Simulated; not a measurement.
Program: an electronic-structure code. Geometries: PBE0-D4/def2-TZVP. ΔE: electronic, gas phase. CBS: MP2 limit from def2 TZ/QZ plus the TZ coupled-cluster correction, frozen cores. This one scheme is used for every species. Functionals use def2-TZVPP. B3LYP here is the variant with VWN-RPA as its local correlation; programs differ in this. For Ge, Se outer-core shells are correlated without core-valence functions, which leaves a few kJ/mol of doubt a bond. Scalar relativity is left out up to krypton. Each species was taken in one conformer, which may not be the lowest.

Consider the cleavage of the Ge–Si bond: `Cl[SiH2][GeH3]` + `O=C[SeH]` → `O=C[Se][GeH3]` + `[SiH3]Cl`.

| level | ΔE (kcal/mol) | difference from CCSD(T)/CBS |
| --- | --- | --- |
| r2SCAN-D4 | -11.4 | 1.2 |
| PBE0-D4 | -10.8 | 1.8 |
| B3LYP-D4 | -11.9 | 0.7 |
| ωB97X-V | -12.1 | 0.5 |
| ωB97M-V | -12.5 | 0.1 |
| B2PLYP | -12.7 | -0.1 |
| PBE | -9.6 | 3.0 |
| r2SCAN | -11.4 | 1.2 |
| B3LYP | -11.4 | 1.2 |
| SCS-MP2/def2-TZVPP | -14.4 | -1.8 |
| CCSD(T)/def2-TZVPP | -12.7 | -0.1 |
| MP2/def2-QZVPP | -14.5 | -1.9 |
| SCS-MP2/def2-QZVPP | -14.3 | -1.7 |
| HF/CBS(def2) | -14.5 | -1.9 |
| MP2/CBS(def2) | -14.5 | -1.9 |
| CCSD/CBS(def2) | -12.5 | 0.1 |
| CCSD(T)/CBS | -12.6 | 0 |

Largest T1 diagnostic among the species: 0.015.

From PBE to PBE0 (25 % exact exchange), in def2-TZVPP and without D4, ΔE moves by −1.0 kcal/mol.

CCSD(T)/CBS has its own doubt, a few kJ/mol and more with outer-core shells, so smaller differences from it don't rank the levels.

Wall times of runs on species here (5 to 8 atoms): PBE0-D4/def2-TZVPP single point (4 runs), 1.1 to 4.4 s each on 2 to 4 threads; wB97X-V/def2-TZVPP single point (4 runs), 3.5 to 11 s each on 2 to 4 threads; CCSD(T)/def2-QZVPP single point, 24 s on 2 threads; PBE0-D4/def2-TZVP vibrational analysis (3 runs), 13 s to 2.7 min each on 2 threads. They ran on Arm Neoverse N1 or Arm Neoverse V2 (where recorded). Some hosts were shared, and the program was a development build.
